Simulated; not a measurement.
`CB(O)[SeH]` + `CC(=O)[SiH2]N` → `N[SiH2]C(=O)[SeH]` + `CB(C)O`  (redistribution)

Calculated with an electronic-structure code (gas phase, PBE0-D4/def2-TZVP geometries, no zero-point term in ΔE). CCSD(T)/CBS is the MP2 limit (def2-TZVPP, def2-QZVPP) plus CCSD(T) − MP2 in def2-TZVPP, frozen cores. Functionals use def2-TZVPP. B3LYP here is the variant with VWN-RPA as its local correlation; programs differ in this. For Se outer-core shells are correlated without core-valence functions, which leaves a few kJ/mol of doubt a bond. Scalar relativity is left out up to krypton. Each species was taken in one conformer, which may not be the lowest.

| level | ΔE (kcal/mol) | difference from CCSD(T)/CBS |
| --- | --- | --- |
| PBE-D4 | 4.1 | -3.7 |
| r2SCAN-D4 | 4.7 | -3.1 |
| PBE0-D4 | 6.8 | -1.0 |
| B3LYP-D4 | 5.3 | -2.5 |
| B2PLYP | 6.2 | -1.6 |
| PBE | 4.2 | -3.6 |
| HF/def2-TZVPP | 11.6 | 3.8 |
| MP2/def2-TZVPP | 7.4 | -0.4 |
| HF/def2-QZVPP | 11.5 | 3.7 |
| MP2/CBS(def2) | 7.5 | -0.3 |
| CCSD(T)/CBS | 7.8 | 0 |

Largest T1 diagnostic among the species: 0.014.

In def2-TZVPP, CCSD(T) changes the Hartree–Fock value by −4.0 kcal/mol (the triples alone add −1.1 kcal/mol) and MP2 changes it by −4.2 kcal/mol. From PBE to PBE0 (25 % exact exchange), in def2-TZVPP and without D4, ΔE moves by +2.7 kcal/mol.

CCSD(T)/CBS has its own doubt, a few kJ/mol and more with outer-core shells, so smaller differences from it don't rank the levels.

Wall-clock times of runs on species here (9 to 12 atoms): PBE0-D4/def2-TZVPP single point (4 runs), 2.3 to 3.4 s each; r2SCAN-D4/def2-TZVPP single point (4 runs), 3.8 to 4.2 s each; PBE0-D4/def2-TZVP relaxation (4 runs), 26 to 65 s each; PBE0-D4/def2-TZVP vibrational analysis (2 runs), 97 s to 3.3 min each. They ran on 2 to 4 threads of various Arm Neoverse and Intel Xeon processors (where recorded). Some hosts were shared with other jobs. The program was a development build.
